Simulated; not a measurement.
CH5GaO2 (`C[O][GaH][OH]`). Total charge 0; spin multiplicity 1. All single points use the PBE0-D4/def2-TZVP geometry. It is one conformer, not always the lowest.

```xyz
9

C     1.515   -0.103    0.095
O     0.588    0.947   -0.052
Ga   -1.161    0.684   -0.128
O    -1.604   -1.041    0.004
H     2.199   -0.113   -0.761
H     1.041   -1.087    0.167
H     2.111    0.058    1.001
H    -2.142    1.868   -0.293
H    -2.547   -1.214   -0.033
```

Q: What is the dipole moment at B3LYP/def2-TZVPP? (An estimate is asked.)

A: Computed: 1.59 D, with components (-1.58, -0.11, -0.08) D in this frame, pointing from negative to positive charge.

Q: And with PBE, r2SCAN, ωB97M-V? (Estimate.)

A: Computed: PBE 1.47 D, r2SCAN 1.54 D, ωB97M-V 1.66 D.

Q: Give the Mulliken charges with B3LYP, PBE, r2SCAN in def2-TZVPP. (Best estimate.)

A: Computed: 
```tsv
atom	B3LYP	PBE	r2SCAN
C1	-0.10	-0.12	0.03
O2	-0.41	-0.33	-0.42
Ga3	0.48	0.38	0.49
O4	-0.42	-0.37	-0.43
H5	0.09	0.09	0.05
H6	0.10	0.10	0.06
H7	0.09	0.09	0.05
H8	-0.01	-0.01	-0.01
H9	0.17	0.17	0.19
```

B3LYP here is the variant with VWN-RPA as its local correlation; programs differ in this.

Wall times of runs on this molecule (9 atoms): PBE0-D4/def2-TZVPP single point, 3 s on 2 threads; PBE0-D4/def2-TZVP vibrational analysis, 2.4 min on one NVIDIA H100 GPU, with 2 threads. The processor was AMD EPYC 7R13. The hosts and some GPUs were shared, and the program was a development build.
